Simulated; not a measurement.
Input file:

```yaml
crystal:
  periodic: [false, false, false]
  atoms:
    - { symbol: Ga, position_ang: [0.0, 0.0, 0.0] }
    - { symbol: H, position_ang: [0.9098, 0.0, 1.5183] }
    - { symbol: Cl, position_ang: [2.4075, 0.0, 0.3969] }
    - { symbol: Cl, position_ang: [-1.9398, 0.0, -1.12] }
basis:
  gaussian: { orbitals: def2-SVP }
hamiltonian:
  xc: b3lyp
  dispersion: d4
relax:
  f_tol: 0.15
  max_steps: 25
  restrain:
    - { distance: [1, 2], at: 1.37, k: 30.0 }
    - { distance: [0, 1], at: 2.77, k: 30.0 }
    - { distance: [0, 2], at: 3.44, k: 30.0 }
output:
  orbitals: {}
```

Command:

```bash
$ dft run input.yaml --threads 1 --pin off --max-ram 2048MiB --backend cpu --events-out ev --progress --plain --runs-dir out
```

Hardware: 1 thread of Arm Neoverse V2, on a shared host.

Question: Roughly how long does this run take, and how much memory?

Answer: 37 s, with a peak of 0.15 GiB, for 13 ionic steps.
